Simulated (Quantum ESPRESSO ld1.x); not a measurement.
Species: Es+. Configuration: [Rn] 5f11 7s1. All-electron calculation, Dirac Kohn-Sham, LDA (Slater exchange, Perdew-Zunger correlation), spin-unpolarised, spherical densities, point nucleus; open shells fill j = l - 1/2 first. Program: ld1.x of Quantum ESPRESSO 7.5.

Spin-orbit splittings of the eigenvalues, e(l+1/2) - e(l-1/2), with zeta = 2 splitting/(2l+1) and mean radii in bohr:

shell	occ.	splitting (eV)	zeta (eV)	<r> j=l-1/2	<r> j=l+1/2
2p	6	5552	3701	0.04025	0.05149
3p	6	1304	869.2	0.1229	0.1430
3d	10	252.2	100.9	0.1228	0.1285
4p	6	352.6	235.1	0.2809	0.3196
4d	10	62.84	25.13	0.3134	0.3245
4f	14	17.34	4.955	0.3077	0.3130
5p	6	91.04	60.70	0.5958	0.6776
5d	10	13.46	5.382	0.7428	0.7710
5f	11	1.783	0.5093	1.138	1.186
6p	6	13.84	9.228	1.430	1.715
6d	0	0.6129	0.2452	2.884	3.086
6f	0	0.002689	0.0007683	12.66	12.73
7p	0	1.177	0.7848	4.337	5.045

Timing: the calculation behind this took 1.4 s on one thread (processor not recorded).
